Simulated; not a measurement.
All-electron atom: the carbon ion C2+ in [He] 3s2 (not the ground configuration).

All-electron calculation, scalar-relativistic Kohn-Sham, r2SCAN, spin-polarised, spherical densities, finite nucleus; meta-GGA in the generalised Kohn-Sham scheme; Fermi nuclear charge, rms radius 2.4702 fm. Program: a radial shooting solver on a logarithmic mesh with Libxc functionals.

Energy parts (hartree):
total: -34.15792
kinetic: 34.12493
electron-nucleus: -73.61930
Hartree: 9.26297
exchange-correlation: -3.92653

Orbitals (lengths in bohr, moments of r in powers of bohr; r(90%) holds 90 % of the orbital's charge):
orbital  occ.  eigenvalue (hartree)     <r>    <r^4>  r(90%)
1s          2             -12.46853  0.2677  0.02434   0.479
3s          2              -0.64094   3.203    197.0    4.63

The highest occupied level is 3s at -17.441 eV. The electron density at the nucleus is 127.3 e/bohr^3 (large components only).

Timing: the calculation behind this took 0.17 s (wall time) on one thread (processor not recorded).
